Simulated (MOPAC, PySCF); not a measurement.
C₃H₆Si, SMILES `C1=C([SiH2]1)C`, neutral singlet in the gas phase. 

Cartesian coordinates (Å):
```xyz
10

C      1.5821    -0.1462     0.0159
C      0.1013    -0.0818    -0.0408
C     -0.9181    -0.8061    -0.5236
Si    -1.5211     0.6970     0.3060
H      1.9269    -0.1385     1.0613
H      2.0235     0.7415    -0.4629
H      1.9760    -1.0471    -0.4793
H     -1.0240    -1.7442    -1.0719
H     -2.1409     0.6470     1.6641
H     -2.0057     1.8784    -0.4689
```
Charge 0, spin multiplicity 1.

All levels are single points at this geometry (PBE-D3(BJ)/def2-TZVP); Pople sets use spherical d functions. Orbital energies aren't observables, and empty levels follow the basis.

PBE/6-31G* in PySCF gives HOMO (eV) = -5.92.

Q: Estimate the HOMO (eV) from each of these levels: PBE-D3(BJ)/def2-TZVP in PySCF; B3LYP/6-311+G** in PySCF; B3LYP/LANL2DZ in PySCF; BP86/6-31G* in PySCF; M06-2X/6-31G* in PySCF; HF/3-21G in PySCF; HF/6-31G* in PySCF; HF/STO-3G in PySCF; AM1 in MOPAC; PM3 in MOPAC; PM6 in MOPAC; PM7 in MOPAC.

A: 
```
level                          HOMO (eV)
-----------------------------  ---------
PBE-D3(BJ)/def2-TZVP in PySCF      -6.06
B3LYP/6-311+G** in PySCF           -7.03
B3LYP/LANL2DZ in PySCF             -7.19
BP86/6-31G* in PySCF               -6.02
M06-2X/6-31G* in PySCF             -8.11
HF/3-21G in PySCF                  -9.87
HF/6-31G* in PySCF                 -9.80
HF/STO-3G in PySCF                 -7.54
AM1 in MOPAC                       -9.79
PM3 in MOPAC                       -9.41
PM6 in MOPAC                       -9.12
PM7 in MOPAC                      -10.06
```
